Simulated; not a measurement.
All-electron atom: neutral rhodium in [Kr] 4d7 5s1 5p1 (not the ground configuration).

All-electron calculation, Dirac Kohn-Sham, AM05, spin-unpolarised, spherical densities, finite nucleus; open shells fill j = l - 1/2 first; Fermi nuclear charge, rms radius 4.4945 fm. Program: a radial shooting solver on a logarithmic mesh with Libxc functionals.

Energy parts (eV):
total: -130078.968
kinetic: 135579.181
electron-nucleus: -314826.519
Hartree: 52817.076
exchange-correlation: -3648.706

Orbitals (lengths in bohr, moments of r in powers of bohr):
orbital  occ.  eigenvalue (eV)      <r>     <r^2>   <1/r>      <r^4>
1s1/2       2        -23002.63  0.03265  0.001440   47.01  5.383e-06
2s1/2       2        -3339.358   0.1417   0.02372   10.78  0.0009708
2p1/2       2        -3093.409   0.1204   0.01779   10.76  0.0006365
2p3/2       4        -2949.073   0.1252   0.01913   10.17  0.0007248
3s1/2       2        -600.5787   0.3910    0.1751   3.739    0.04721
3p1/2       2        -504.3049   0.3834    0.1711   3.645    0.04746
3p3/2       4        -479.4552   0.3942    0.1806   3.500    0.05275
3d3/2       4        -308.6574   0.3685    0.1624   3.330    0.05008
3d5/2       6        -303.7507   0.3720    0.1654   3.292    0.05180
4s1/2       2         -87.3645   0.9775     1.083   1.414      1.771
4p1/2       2         -57.9700    1.055     1.275   1.293      2.576
4p3/2       4         -53.9998    1.086     1.351   1.248      2.898
4d3/2       4         -10.3678    1.484     2.687  0.9127      15.07
4d5/2       3          -9.9366    1.505     2.765  0.9002      16.05
5s1/2       1          -6.2752    3.032     10.57  0.4248      185.6
5p1/2       1          -2.1158    4.244     21.31  0.3027      846.6
5p3/2       0          -1.9353    4.419     23.11  0.2901      997.6

The highest occupied level is 5p1/2 at -2.116 eV. The density falls to 0.001 e/bohr^3 at r = 4.78 bohr.

Run on one thread of a shared host, so times are rough (Arm Neoverse V2): 0.13 s of CPU time, 0.13 s wall, 14 iterations on 2440 mesh points.
